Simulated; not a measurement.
Reactions of C₂H₇BSn (`B[C](=C)[SnH3]`).

Computed with an electronic-structure code on PBE0-D4/def2-TZVP structures; ΔE is electronic, products minus reactants. CBS: MP2 limit from def2 TZ/QZ plus the TZ coupled-cluster correction, frozen cores. This one scheme is used for every species. Functionals use def2-TZVPP. def2 core potentials past Kr. For Ge, Sn outer-core shells are correlated without core-valence functions, which leaves a few kJ/mol of doubt a bond. Scalar relativity is left out up to krypton. Each species was taken in one conformer, which may not be the lowest. Close contacts that the SMILES don't draw, and that count in the energies: H···Al 1.92 Å in `B[S][Al]([F])[F]`.

| reaction | PBE0-D4 (kcal/mol) | PBE-D4 (kcal/mol) | CCSD/CBS(def2) (kcal/mol) |
| --- | --- | --- | --- |
| `B[C](=C)[SnH3]` + H₂ → `C=[CH][SnH3]` + BH₃ | 3.7 | 5.3 | 1.5 |
| `B[C](=C)[SnH3]` + `[CH3][AlH][OH]` → `B[O][AlH][CH3]` + `C=[CH][SnH3]` | -27.5 | -27.0 | -28.3 |
| `B[C](=C)[SnH3]` + `[CH3][AlH2]` → `[CH3][AlH][SnH3]` + `BC=C` | -18.0 | -17.9 | -16.2 |
| `B[C](=C)[SnH3]` + CH₃NH₂ → `C[NH][SnH3]` + `BC=C` | -0.8 | -1.1 | -1.7 |
| `B[C](=C)[SnH3]` + `[NH2][GeH3]` → `BC(=C)[NH][GeH3]` + `[SnH4]` | 0.9 | 0.0 | 5.5 |
| `B[C](=C)[SnH3]` + `[AlH3]` → `C=[C]([AlH2])[SnH3]` + BH₃ | 4.2 | 4.6 | 2.9 |
| `B[C](=C)[SnH3]` + `[F][Al]([F])[SH]` → `B[S][Al]([F])[F]` + `C=[CH][SnH3]` | -17.8 | -18.4 | -16.0 |

(1) Give the CCSD(T)/CBS values in the same order. (Estimate.)

Largest T1 diagnostic: 0.015, for `B[S][Al]([F])[F]`.

Results:

(1) The calculation gave: 3.0, -27.6, -15.7, -1.4, 5.1, 2.9, -17.1 kcal/mol.

Wall times of runs on species here (2 to 13 atoms): PBE-D4/def2-TZVPP single point (18 runs), 0.1 to 8 s each on 2 to 4 threads, plus one NVIDIA H100 GPU for one of the runs; PBE0-D4/def2-TZVP vibrational analysis (15 runs), 0.15 s to 2.6 min each on 2 threads. They ran on various AMD EPYC, Arm Neoverse and Intel Xeon processors (where recorded). Some hosts and some GPUs were shared with other jobs. The program was a development build.
